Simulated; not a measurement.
Li+, configuration [He].

Calculated with a radial shooting solver on a logarithmic mesh with Libxc functionals: Dirac Kohn-Sham, LDA (Slater exchange, Perdew-Wang correlation), spin-unpolarised, spherical densities, point nucleus; speed of light set to 116.481 atomic units (0.85 times the physical value, a model run).

Energy parts (eV):
total: -194.378
kinetic: 192.099
electron-nucleus: -433.120
Hartree: 88.282
exchange-correlation: -41.638

Orbitals (lengths in bohr, moments of r in powers of bohr; <r^-3> diverges for s and p1/2; r(max) is where P^2 peaks):
orbital  occ.  eigenvalue (eV)  <r^-3>   <r^4>   <r^2>  r(max)  small-component weight
1s1/2       2         -59.5983       -  0.5969  0.4681  0.3648                1.30e-04

The highest occupied level is 1s1/2 at -59.598 eV. The density falls to 0.001 e/bohr^3 at r = 1.86 bohr.

The calculation behind this took 0.03 s (wall time) on one thread of Arm Neoverse N1. The host was shared, so the time is rough.
